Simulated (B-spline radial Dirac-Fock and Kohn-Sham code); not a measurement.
ΔSCF core binding energies without Breit or QED terms, calculated with an atomic code on a B-spline grid.

A sound run for Am⁺, configuration [Rn] 5f7 7s1: The ground state converged in 12 iterations, with total energy -30481.50035 Ha, virial ratio 1.80389 and highest orbital energy -10.88 eV. ΔSCF binding energies: K (1s) 125804.3 eV, L3 (2p3/2) 18584.6 eV, M5 (3d5/2) 3910.7 eV.

A second run, with one unsound setting: The ground state had not converged after 3 iterations, with total energy -30480.83382 Ha, virial ratio 1.80448 and highest orbital energy -0.42 eV. ΔSCF binding energies: K (1s) 125806.2 eV, L3 (2p3/2) 18586.8 eV, M5 (3d5/2) 3913.1 eV (not all states converged, so these are not final).

```
iter   energy (Ha)        error
   1   -30464.06854678  4.17e+00
   2   -30474.42407024  6.20e-01
   3   -30480.83381748  1.91e-01
```

**Question.** Which fault fits the second run best?
A. too few iterations
B. speed of light below Z
C. spline order too low
D. too few quadrature points

**Answer.** A. The input had maxit = 3: maxit ends the run before self-consistency.
